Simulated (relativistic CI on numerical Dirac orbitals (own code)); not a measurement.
Level scheme of Hs50+

Computed by Dirac-Coulomb-Breit CI, orbitals from a KLI potential per configuration, a model potential for QED, unscaled Slater integrals (own radial code, finite nucleus).

CI space (outside the closed core [Ar] 3d10): 4s²4p⁶4d¹⁰4f¹², 4s²4p⁶4d⁹4f¹³, 4s²4p⁶4d¹⁰4f¹¹5s, 4s²4p⁶4d⁸4f¹⁴, 4s²4p⁶4d¹⁰4f¹⁰5s², 4s²4p⁵4d¹⁰4f¹³, 4s²4p⁶4d¹⁰4f¹¹5p, 4s²4p⁶4d¹⁰4f¹⁰5s5p, 4s²4p⁶4d⁹4f¹²5s, 4s²4p⁴4d¹⁰4f¹⁴, 4s4p⁶4d¹⁰4f¹³, 4s²4p⁶4d⁸4f¹³5s, 4s²4p⁶4d¹⁰4f¹¹5f, 4s²4p⁵4d¹⁰4f¹¹5s², 4p⁶4d¹⁰4f¹⁴, 4s4p⁶4d⁹4f¹⁴. Levels of other configurations are missing.

The lowest level is 4s²4p⁶4d¹⁰4f¹² ³H6, with 93 % of that term; Hund's rules for 4s²4p⁶4d¹⁰4f¹² give ³H with J = 6, in agreement.

```tsv
No.	Configuration	Term	J	E (eV)	%	Landé g	Lifetime (s)
1	4s²4p⁶4d¹⁰4f¹²	³H	6	0.000	93	1.146	
2	4s²4p⁶4d¹⁰4f¹²	³F	4	1.943	60	1.134	1.44e+04
3	4s²4p⁶4d¹⁰4f¹²	¹D	2	9.717	53	1.074	5.28e+00
4	4s²4p⁶4d¹⁰4f¹²	³P	0	22.335	57		1.54e-01
5	4s²4p⁶4d¹⁰4f¹²	³H	5	30.135	100	1.024	2.76e-06
6	4s²4p⁶4d¹⁰4f¹²	¹G	4	32.679	38	1.031	6.58e-06
7	4s²4p⁶4d¹⁰4f¹²	³F	3	33.388	100	1.075	3.51e-06
8	4s²4p⁶4d¹⁰4f¹²	³P	2	40.264	57	1.148	4.82e-06
9	4s²4p⁶4d¹⁰4f¹²	¹I	6	41.858	93	1.003	1.21e-05
10	4s²4p⁶4d¹⁰4f¹²	³P	1	44.941	100	1.493	4.79e-06
11	4s²4p⁶4d¹⁰4f¹²	³H	4	62.505	71	0.857	1.97e-06
12	4s²4p⁶4d¹⁰4f¹²	¹D	2	69.145	43	0.918	1.87e-06
13	4s²4p⁶4d¹⁰4f¹²	¹S	0	85.255	57		1.26e-06
14	4s²4p⁶4d¹⁰4f¹¹5s	⁵I°	8	401.804	77	1.211	
15	4s²4p⁶4d¹⁰4f¹¹5s	³I°	7	404.678	56	1.104	1.80e-07
16	4s²4p⁶4d¹⁰4f¹¹5s	³G°	5	408.038	46	1.232	9.38e-08
17	4s²4p⁶4d¹⁰4f¹¹5s	³F°	4	409.662	25	1.046	7.35e-08
18	4s²4p⁶4d¹⁰4f¹¹5s	³H°	6	410.425	49	1.210	1.36e-07
19	4s²4p⁶4d¹⁰4f¹¹5s	³G°	5	412.308	28	1.059	5.94e-08
20	4s²4p⁶4d¹⁰4f¹¹5s	³P°	2	412.390	40	1.393	3.15e-08
21	4s²4p⁶4d¹⁰4f¹¹5s	³D°	1	413.151	41	0.920	1.75e-08
22	4s²4p⁶4d¹⁰4f¹¹5s	³D°	3	419.392	61	1.296	1.06e-07
23	4s²4p⁶4d¹⁰4f¹¹5s	³D°	2	420.436	35	1.012	2.80e-07
24	4s²4p⁶4d¹⁰4f¹¹5s	³F°	4	423.174	50	1.260	9.06e-08
25	4s²4p⁶4d¹⁰4f¹¹5s	¹F°	3	424.525	27	1.035	4.81e-08
26	4s²4p⁶4d¹⁰4f¹¹5s	⁵I°	7	432.170	72	1.150	5.12e-07
27	4s²4p⁶4d¹⁰4f¹¹5s	⁵I°	6	433.399	50	1.031	1.08e-06
28	4s²4p⁶4d¹⁰4f¹¹5s	⁵F°	5	437.821	38	1.144	2.28e-07
29	4s²4p⁶4d¹⁰4f¹¹5s	³H°	4	438.113	32	0.997	2.19e-07
30	4s²4p⁶4d¹⁰4f¹¹5s	⁵G°	6	439.039	38	1.185	8.57e-07
```

Energies count from the lowest computed level; ° marks odd parity; lifetimes are radiative, by E1, M1, E2, M2 decay to levels of this space only; some are left blank where a channel outside the calculation adds to the decay or the decay crosses a small, uncertain gap.

The mean weight of the leading LS term, summed over parents, in these 30 levels is 56 %, and that of the leading jj configuration (from the same eigenvectors) 98 %, so jj coupling describes them better and the LS labels are nominal.

At this charge energies of transitions that change n are usually good to better than 1 %, and those within a shell (Δn = 0) to a few per cent.

LS names give the leading component of a level, which can be under half, so a name can repeat, a term be missing and a line seem to break the LS rules.

Cost: the run behind this took 2.2 s of wall time on one thread (processor not recorded).
